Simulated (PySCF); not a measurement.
Cost against size for one kind of job: GIAO PBE0/pcSseg-1 NMR shielding, non-relativistic, gas phase (PySCF 2.14.0, density-fitted response routines); work: shieldings, charges and field gradients. Hardware: Arm Neoverse N1, one thread, on a shared host. Times come from a shared host and carry two figures at best.

```json
{"species (SMILES)": "CC/C=C/CC", "atoms": "18", "electrons": "48", "basis functions": "162", "SCF cycles": "12", "wall time": "37 s"}
{"species (SMILES)": "C=C[C@H](C)CC", "atoms": "18", "electrons": "48", "basis functions": "162", "SCF cycles": "13", "wall time": "29 s"}
{"species (SMILES)": "C=C(CC)[B@@H-]([NH3+])P", "atoms": "20", "electrons": "64", "basis functions": "191", "SCF cycles": "14", "wall time": "60 s"}
{"species (SMILES)": "O=C(Br)CCC(F)(F)F", "atoms": "13", "electrons": "98", "basis functions": "197", "SCF cycles": "13", "wall time": "52 s"}
{"species (SMILES)": "CCC(CC)[Se]C", "atoms": "21", "electrons": "84", "basis functions": "213", "SCF cycles": "12", "wall time": "85 s"}
{"species (SMILES)": "C#[C][GeH2][Si@@H]([SiH3])[GeH3]", "atoms": "16", "electrons": "114", "basis functions": "214", "SCF cycles": "12", "wall time": "71 s"}
{"species (SMILES)": "C=CO[SiH2]CC(=O)O[SiH3]", "atoms": "19", "electrons": "86", "basis functions": "217", "SCF cycles": "14", "wall time": "?"}
{"species (SMILES)": "CC[Si@@H](CF)[Se][SiH2]F", "atoms": "18", "electrons": "108", "basis functions": "224", "SCF cycles": "12", "wall time": "90 s"}
{"species (SMILES)": "CCC(CC)[AsH2+][AlH3-]", "atoms": "23", "electrons": "92", "basis functions": "230", "SCF cycles": "11", "wall time": "98 s"}
{"species (SMILES)": "CC[C@](C)(S)CC(C)C", "atoms": "27", "electrons": "82", "basis functions": "250", "SCF cycles": "13", "wall time": "?"}
```

Task: Estimate the withheld figures.

Result: `C=CO[SiH2]CC(=O)O[SiH3]`: 78 s; `CC[C@](C)(S)CC(C)C`: 1.8 min.
